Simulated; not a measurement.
Input (PBE0/def2-TZVP):

Input:
```yaml
crystal:
  periodic: [false, false, false]
  atoms:
    - {symbol: C, position_ang: [-1.15878554, -0.23099395, -0.04654759]}
    - {symbol: Si, position_ang: [0.47520641, 0.09472832, 0.01908870]}
    - {symbol: H, position_ang: [-2.20799381, -0.44014462, -0.08869354]}
    - {symbol: H, position_ang: [1.49426260, -0.96659357, 0.10401088]}
    - {symbol: H, position_ang: [1.01355473, 1.46650544, -0.00327365]}
basis:
  gaussian:
    orbitals: def2-TZVP
hamiltonian:
  xc: {name: PBE0}
magnetization: {spin_polarized: true, initial_magnetization: 1}
relax: {f_tol: 0.003, max_steps: 100}
```

Output:

```
Functional definition: PBE0
integrals: 0.02 GiB planned
580 factors; their error is unknown
mean field: 0.24 GiB planned
mean field evaluation 1: about -8949.5616 eV, gradient 3.3e1 eV
mean field evaluation 2: about -8935.6565 eV, gradient 5.1e1 eV
mean field evaluation 4: about -8955.3607 eV, gradient 2.2e0 eV
mean field evaluation 8: about -8955.3962 eV, gradient 1.3e-1 eV
mean field evaluation 16: about -8955.4300 eV, gradient 4.3e-4 eV
mean field -8955.43003857 eV, -329.1059837091 hartree, gradient 1.2e-5 eV, S^2 0.784800; 3 other end points of the search recorded, 0 dependent functions left out
the calculation of the forces begins
reference -8955.43006348 eV, -329.1059846245 hartree; 12, 11 occupied and 74, 75 virtual orbitals, 580 factors
relax step   1: F+E_penalty+E_count = -8955.43003857 eV  Δ(F+E_penalty+E_count) = +0.000e0 eV  max|allowed force component| = 9.037e-2 eV/Å  Δτ_max = 0.0000 Å  (54 SCF iters, accepted)
these checks for a lower state are left out or cut short: starts, cluster_reference, orbital_swaps, neighbouring_geometries, increment
integrals: 0.02 GiB planned
580 factors; their error is unknown
mean field: 0.24 GiB planned
mean field evaluation 32: about -8955.4306 eV, gradient 6.0e-5 eV
mean field -8955.43058214 eV, -329.1060036847 hartree, gradient 1.7e-5 eV, S^2 0.784954; 0 other end points of the search recorded, 0 dependent functions left out
the calculation of the forces begins
reference -8955.43060706 eV, -329.1060046004 hartree; 12, 11 occupied and 74, 75 virtual orbitals, 580 factors
relax step   2: F+E_penalty+E_count = -8955.43058214 eV  Δ(F+E_penalty+E_count) = -5.436e-4 eV  max|allowed force component| = 2.281e-2 eV/Å  Δτ_max = 0.0045 Å  (31 SCF iters, accepted)
these checks for a lower state are left out or cut short: starts, cluster_reference, orbital_swaps, neighbouring_geometries, increment
integrals: 0.02 GiB planned
580 factors; their error is unknown
mean field: 0.24 GiB planned
mean field -8955.43061987 eV, -329.1060050712 hartree, gradient 6.6e-6 eV, S^2 0.785038; 0 other end points of the search recorded, 0 dependent functions left out
the calculation of the forces begins
reference -8955.43064479 eV, -329.1060059871 hartree; 12, 11 occupied and 74, 75 virtual orbitals, 580 factors
relax step   3: F+E_penalty+E_count = -8955.43061987 eV  Δ(F+E_penalty+E_count) = -3.773e-5 eV  max|allowed force component| = 2.156e-3 eV/Å  Δτ_max = 0.0014 Å  (30 SCF iters, accepted)
integrals: 0.02 GiB planned
580 factors; their error is unknown
mean field: 0.24 GiB planned
mean field evaluation 64: about -8955.4306 eV, gradient 3.9e-5 eV
mean field -8955.43061987 eV, -329.1060050712 hartree, gradient 6.3e-6 eV, S^2 0.785038; 4 other end points of the search recorded, 0 dependent functions left out
the calculation of the forces begins
reference -8955.43064479 eV, -329.1060059871 hartree; 12, 11 occupied and 74, 75 virtual orbitals, 580 factors
Total energy: -8955.43064479 eV, -329.1060059871 hartree
Atom 0 at    -1.158775    -0.230992    -0.046547 Å, force    -0.002156    -0.000430    -0.000087 eV/Å
Atom 1 at     0.475904     0.094867     0.019117 Å, force     0.001797     0.000358     0.000072 eV/Å
Atom 2 at    -2.210059    -0.440556    -0.088777 Å, force    -0.000040    -0.000008    -0.000002 eV/Å
Atom 3 at     1.496064    -0.972142     0.104289 Å, force     0.000192     0.000079     0.000006 eV/Å
Atom 4 at     1.013110     1.472324    -0.003497 Å, force     0.000208     0.000000     0.000010 eV/Å
Dipole moment:     0.146479     0.029199     0.005884 e Å
```
